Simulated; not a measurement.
All-electron atom: Md3+ in [Rn] 5f12 (the NIST ground configuration).

All-electron calculation, non-relativistic Kohn-Sham, LB94 model potential, spin-polarised, spherical densities, point nucleus; open shells are filled with parallel spins first (spin-orbit coupling, left out, can overturn this in heavy ions); relativity is left out, which matters for an element this heavy. Program: a radial shooting solver on a logarithmic mesh with Libxc functionals.

Energy parts (eV):
part                   energy
kinetic             873027.39
electron-nucleus  -2068072.22
Hartree             337175.63
(The LB94 potential has no energy functional, so no total or exchange-correlation energy is given.)

Orbitals (lengths in bohr, moments of r in powers of bohr; <r^-3> diverges for s and p1/2; r(max) is where P^2 peaks):
orbital  occ.  eigenvalue (eV)  <r^-3>    r(max)
1s up       1        -122233.7       -  0.009937
1s down     1        -122233.7       -  0.009937
2s up       1        -21646.99       -   0.05360
2s down     1        -21647.01       -   0.05360
2p up       3        -21020.75   37810   0.04142
2p down     3        -21020.76   37810   0.04142
3s up       1        -5653.225       -    0.1440
3s down     1        -5653.015       -    0.1440
3p up       3        -5337.842    8735    0.1346
3p down     3        -5337.667    8735    0.1346
3d up       5        -4746.102    1608    0.1044
3d down     5        -4746.007    1608    0.1044
4s up       1        -1522.718       -    0.3107
4s down     1        -1522.646       -    0.3107
4p up       3        -1371.519    2349    0.3066
4p down     3        -1371.433    2348    0.3066
4d up       5        -1087.767   403.4    0.2928
4d down     5        -1087.638   403.2    0.2929
4f up       7        -690.6193   109.9    0.2432
4f down     7        -690.4028   109.9    0.2432
5s up       1        -357.3098       -    0.6223
5s down     1        -356.7732       -    0.6220
5p up       3        -295.4276   607.1    0.6367
5p down     3        -294.8462   608.6    0.6364
5d up       5        -185.2003   89.19    0.6711
5d down     5        -184.5238   89.50    0.6707
5f up       7         -53.6919   14.57    0.7717
5f down     5         -52.8569   14.65    0.7705
6s up       1         -75.4846       -     1.324
6s down     1         -74.6353       -     1.326
6p up       3         -57.8696   95.13     1.444
6p down     3         -57.1343   93.79     1.448
6d up       0         -32.6156   7.984     1.871
6d down     0         -32.1951   7.723     1.887
7s up       0         -27.7634       -     2.995
7s down     0         -27.6030       -     3.008

The highest occupied level is 5f down at -52.857 eV. For comparison, the ionisation energy in NIST's Atomic Spectra Database is 40.0 eV (semi-empirical). In exact Kohn-Sham theory the highest level is minus the ionisation energy, but local and semilocal functionals leave it too shallow, through self-interaction and a potential that decays too fast; potentials with the right tail come closer. The electron density at the nucleus is 7.462e+05 e/bohr^3. The spin density at the nucleus is -0.092 e/bohr^3 (1s 0.001, 2s 0.016, 3s -0.626, 4s 0.971, 5s -1.445, 6s 0.991). Summed over all electrons, <r^2> = 49.60 bohr^2, which gives a Langevin (diamagnetic) susceptibility term of -39.3 x 10^-6 cm^3/mol. The density falls to 0.001 e/bohr^3 at r = 3.33 bohr. Spin moment in Bohr magnetons: 2.

Timing: the run behind this needed 0.38 s of wall time on one thread (processor not recorded).
